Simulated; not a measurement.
Fractional charge and spin in the 6p shell of americium: the spin-up occupation runs from 2 to 3 and the spin-down occupation from 2 to 3; the fullest corner is Am+, [Hg] 5f(up 3.5, down 3.5) 7s(up 0.5, down 0.5) 6p(up 3, down 3). Calculated with a radial shooting solver on a logarithmic mesh with Libxc functionals: scalar-relativistic Kohn-Sham, LDA (Slater exchange, Perdew-Wang correlation), spin-polarised, spherical densities, finite nucleus; Fermi nuclear charge, rms radius of each element as measured or else 0.836 A^(1/3) + 0.57 fm. Energy (eV) above the fullest corner. The planes named below are the two flat planes that join the four corners, with an edge along up + down = one added electron.

| down \ up | 2 | 2.25 | 2.5 | 2.75 | 3 |
|---|---|---|---|---|---|
| 2 | 80.606 | 68.021 | 56.155 | 44.998 | 34.539 |
| 2.25 | 68.021 | 56.195 | 45.076 | 34.653 | 24.916 |
| 2.5 | 56.155 | 45.076 | 34.691 | 24.991 | 15.962 |
| 2.75 | 44.998 | 34.653 | 24.991 | 15.998 | 7.662 |
| 3 | 34.539 | 24.916 | 15.962 | 7.662 | 0.000 |

Corners above the fullest one (they belong to Am2+ and the next ion): (up 3, down 2) 34.539 eV, (up 2, down 3) 34.539 eV, (up 2, down 2) 80.606 eV. With half an added electron in each spin the energy lies 0.152 eV from the planes, and with half an added electron in spin up alone -1.417 eV. The planes are only a guide here: the flat-plane condition holds for ground states with one frontier orbital, while this shell lies below other occupied shells, so the corners above the fullest one are inner-hole states and not the ground states of those ions.

Timing: 15 timed runs behind this took 0.27 to 2.8 s of wall time each (median 0.29 s), on one thread (processor not recorded).
